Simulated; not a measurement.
Values are calculated unless marked as measured or tabulated.
Ionisation ladder of rhenium, from Re I to Re IX. Each ion is in the ground configuration listed by NIST, and IE = E(next ion) - E(this ion). Level of theory: scalar-relativistic Kohn-Sham, SCAN, spin-polarised, spherical densities, finite nucleus; open shells are filled with parallel spins first (spin-orbit coupling, left out, can overturn this in heavy ions); meta-GGA in the generalised Kohn-Sham scheme; Fermi nuclear charge, rms radius 5.3698 fm (a radial shooting solver on a logarithmic mesh with Libxc functionals).

species,configuration,E (hartree),"IE, Delta-SCF (eV)",-e(HOMO) (eV),HOMO,<r> HOMO (bohr),"IE, NIST (eV)",kind,error (eV)
Re I,[Xe] 4f14 5d5 6s2,-16692.0985,7.511,5.133,6s down,3.29,7.834,exp.,-0.323
Re II,[Xe] 4f14 5d5 6s1,-16691.8225,17.435,13.790,6s up,2.82,16.6,semi-emp.,+0.835
Re III,[Xe] 4f14 5d5,-16691.1818,28.626,22.926,5d up,1.76,27,theory,+1.626
Re IV,[Xe] 4f14 5d4,-16690.1298,40.719,34.518,5d up,1.66,39,theory,+1.619
Re V,[Xe] 4f14 5d3,-16688.6334,53.687,47.084,5d up,1.59,52,theory,+1.787
Re VI,[Xe] 4f14 5d2,-16686.6604,67.396,60.453,5d up,1.52,67,theory,+0.396
Re VII,[Xe] 4f14 5d1,-16684.1837,81.633,74.478,5d up,1.47,82.71,semi-emp.,-1.077
Re VIII,[Xe] 4f14,-16681.1837,148.24,138.92,4f,0.572,144.4,semi-emp.,+3.8
Re IX,[Kr] 4d10 4f14 5s2 5p5,-16675.7359,167.29,157.52,5p down,1.12,165,theory,+2.3

Reference values: NIST Atomic Spectra Database (exp. = measured, semi-emp. = semi-empirical, theory = theoretical value adopted there). Errors are taken from the NIST values before rounding. The ionisation energy per charge of the ion left behind rises most, in proportion, at Re VIII ([Xe] 4f14), from 11.662 to 18.530 eV. Against the entries that are not theoretical the mean signed error is +0.6 % and the largest +5.0 %. Open shells are spherical and high-spin; term and fine-structure splittings are not resolved. Spin-orbit splitting is averaged out at the scalar-relativistic level.

Timing: 10 timed runs behind this took 0.3 to 5.6 s of wall time each (median 0.32 s), on one thread (processor not recorded).
